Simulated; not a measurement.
Basis-set extrapolation for C2H8SSi, SMILES `CSC[SiH3]` (PBE0-D4/def2-TZVP geometry, frozen core). Multiplicity 1, RHF reference.

```tsv
	def2-TZVPP	def2-QZVPP
HF	-766.904124	-766.928599
MP2 correlation	-0.661958	-0.709503
CCSD(T) correlation	-0.751568	not run
```

Energies in hartree. Use E(X) = E(∞) + A·exp(−7.88·√X) for Hartree–Fock and E(X) = E(∞) + B·X^(−2.97) for correlation, with X = 3 and 4, and add CCSD(T) minus MP2 of the smaller set to the MP2 limit.

Task: What is the CCSD(T) energy at the basis-set limit?

Result: HF limit: -766.928599 + (-0.024475) × 0.13774 = -766.93197. MP2 limit: -0.709503 + (-0.047545) × 0.74074 = -0.74472. Higher-order term: -0.751568 − (-0.661958) = -0.08961. Total: -767.76630 hartree, 69.4 kcal/mol below CCSD(T)/def2-TZVPP.

Wall-clock time of a run on this molecule: PBE0-D4/def2-TZVP vibrational analysis, 2.2 min. It ran on 4 threads of Arm Neoverse V2. Shared host; development build.
